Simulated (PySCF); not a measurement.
Order these species by their calculated properties.

All species are isolated and taken at one optimised geometry, non-relativistic unless stated; the electronic structure was computed with PySCF and density fitting.

The conformers computed, where there is a choice (atom-mapped SMILES and torsion angles):
- `[CH3:1][O:2][C@H:3]1[SiH2:4][CH2:5][S:6]1`: C1–O2–C3–Si4 -172°
- `[NH2:1][c:2]1[cH:3][cH:4][c:5]([F:6])[cH:7][cH:8]1`: H–N1–C2–C3 -21°, H–N1–C2–C3 -162°
- `[N:1]#[C:2][C:3]#[C:4][CH2:5][CH2:6][F:7]`: C4–C5–C6–F7 -179°
- `[CH:1]#[C:2][C:3](=[CH2:4])[c:5]1[cH:6][cH:7][cH:8][s:9]1`: C2–C3–C5–C6 0°

(1) Rank by HOMO–LUMO gap, highest first (wB97X-D/def2-SVPD at GFN2-xTB geometries).
A. `n1ccc(F)cc1`
B. `CO[C@H]1[SiH2]CS1`
C. `Nc1ccc(F)cc1`
D. `Fc1cccnc1`

(2) Rank by electronic spatial extent ⟨r²⟩ about the centre of nuclear charge, lowest first (wB97X-D/def2-SVPD at GFN2-xTB geometries).
A. `C#CC(=C)c1cccs1`
B. `N#CC#CCCF`
C. `Fc1ccncc1`
D. `CO[C@H]1[SiH2]CS1`
E. `Nc1ccc(F)cc1`

(3) Rank by lowest singlet excitation, highest first (TDDFT wB97X-D/def2-SVPD at GFN2-xTB geometries).
A. `O([C@@H]1SC[SiH2]1)C`
B. `FC1=CC=NC=C1`
C. `Fc1cccnc1`
D. `C#CC(=C)c1cccs1`
E. `c1(ccc(cc1)F)N`

(4) Give the two extremes of that set as wavelengths.

(5) Rank by lowest triplet excitation (Tamm–Dancoff), lowest first (TDA wB97X-D/def2-SVPD at GFN2-xTB geometries).
A. `C(C#N)#CCCF`
B. `C#CC(=C)C1=CC=CS1`
C. `Fc1ccncc1`
D. `c1cc(N)ccc1F`

(6) Give the two extremes of that set in kJ/mol.

(7) Rank by HOMO energy, lowest first (wB97X-D/def2-SVPD at GFN2-xTB geometries).
A. `CO[C@H]1[SiH2]CS1`
B. `N#CC#CCCF`
C. `C#CC(=C)c1cccs1`
D. `Fc1cccnc1`

(8) Rank by static isotropic polarisability, lowest first (wB97X-D/def2-SVPD at GFN2-xTB geometries).
A. `N#CC#CCCF`
B. `CO[C@H]1[SiH2]CS1`
C. `C#CC(=C)c1cccs1`
D. `Nc1ccc(F)cc1`
E. `Fc1ccncc1`

(9) By how much do the two ends of that ranking differ?

## Answers

(1) A (10.55 eV), D (10.12 eV), B (9.62 eV), C (9.01 eV).

(2) C (620 bohr²), D (902 bohr²), E (944 bohr²), B (1257 bohr²), A (1391 bohr²).

(3) B (5.30 eV), C (5.05 eV), A (4.86 eV), E (4.71 eV), D (4.50 eV).

(4) `C#CC(=C)c1cccs1`: 276 nm; `Fc1ccncc1`: 234 nm.

(5) B (2.75 eV), D (3.77 eV), A (4.32 eV), C (4.47 eV).

(6) `C#CC(=C)c1cccs1`: 266 kJ/mol; `Fc1ccncc1`: 431 kJ/mol.

(7) B (-10.46 eV), D (-9.51 eV), A (-8.45 eV), C (-8.14 eV).

(8) E (61.4 au), A (67.6 au), D (77.5 au), B (85.2 au), C (111.3 au).

(9) By 49.9 au, between `C#CC(=C)c1cccs1` and `Fc1ccncc1`.

Timing: 6 timed runs behind this (TDDFT wB97X-D/def2-SVPD; inputs of 11 to 15 atoms) took 24 s to 1.8 min of wall time each (median 39 s), on one thread of AMD EPYC or Intel Xeon at 2.5 GHz (where recorded). Some hosts were shared with other jobs.
